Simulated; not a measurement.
Results of a calculation; reference values are marked as such.
Fr I, configuration [Rn] 6d1 (not the ground configuration).

Level of theory: scalar-relativistic Kohn-Sham, PBE, spin-polarised, spherical densities, finite nucleus; open shells are filled with parallel spins first (spin-orbit coupling, left out, can overturn this in heavy ions); Fermi nuclear charge, rms radius 5.6951 fm (a radial shooting solver on a logarithmic mesh with Libxc functionals).

Energy parts (hartree):
total: -24248.3329
kinetic: 27892.2136
electron-nucleus: -60885.7708
Hartree: 9172.9546
exchange-correlation: -427.7303

Orbitals (lengths in bohr, moments of r in powers of bohr):
| orbital | occ. | eigenvalue (hartree) | <r> | <r^4> |
|---|---|---|---|---|
| 1s down | 1 | -3723.050 | 0.01480 | 2.625e-07 |
| 1s up | 1 | -3723.050 | 0.01480 | 2.625e-07 |
| 2s up | 1 | -681.1841 | 0.06222 | 0.00003691 |
| 2s down | 1 | -681.1840 | 0.06222 | 0.00003691 |
| 2p up | 3 | -576.1037 | 0.05719 | 0.00003194 |
| 2p down | 3 | -576.1037 | 0.05719 | 0.00003194 |
| 3s up | 1 | -168.0521 | 0.1605 | 0.001310 |
| 3s down | 1 | -168.0521 | 0.1605 | 0.001310 |
| 3p up | 3 | -138.4196 | 0.1635 | 0.001506 |
| 3p down | 3 | -138.4196 | 0.1635 | 0.001506 |
| 3d up | 5 | -110.4114 | 0.1484 | 0.001158 |
| 3d down | 5 | -110.4114 | 0.1484 | 0.001158 |
| 4s up | 1 | -40.67138 | 0.3502 | 0.02746 |
| 4s down | 1 | -40.67135 | 0.3502 | 0.02746 |
| 4p up | 3 | -30.96735 | 0.3751 | 0.03737 |
| 4p down | 3 | -30.96732 | 0.3751 | 0.03737 |
| 4d up | 5 | -20.43120 | 0.3914 | 0.04835 |
| 4d down | 5 | -20.43116 | 0.3914 | 0.04835 |
| 4f up | 7 | -8.99449 | 0.3971 | 0.06421 |
| 4f down | 7 | -8.99444 | 0.3971 | 0.06421 |
| 5s up | 1 | -8.16114 | 0.7501 | 0.5595 |
| 5s down | 1 | -8.16094 | 0.7501 | 0.5596 |
| 5p up | 3 | -5.29565 | 0.8475 | 0.9427 |
| 5p down | 3 | -5.29546 | 0.8475 | 0.9428 |
| 5d up | 5 | -2.13738 | 1.034 | 2.341 |
| 5d down | 5 | -2.13729 | 1.034 | 2.340 |
| 6s up | 1 | -1.06335 | 1.765 | 18.03 |
| 6s down | 1 | -1.06182 | 1.762 | 17.85 |
| 6p up | 3 | -0.46957 | 2.262 | 53.16 |
| 6p down | 3 | -0.46476 | 2.250 | 51.74 |
| 6d up | 1 | -0.02469 | 6.883 | 8121 |

The highest occupied level is 6d up at -0.672 eV. The density falls to 0.001 e/bohr^3 at r = 4.56 bohr. Spin moment in Bohr magnetons: 1.

The calculation behind this took 0.3 s of wall time on one thread (processor not recorded).
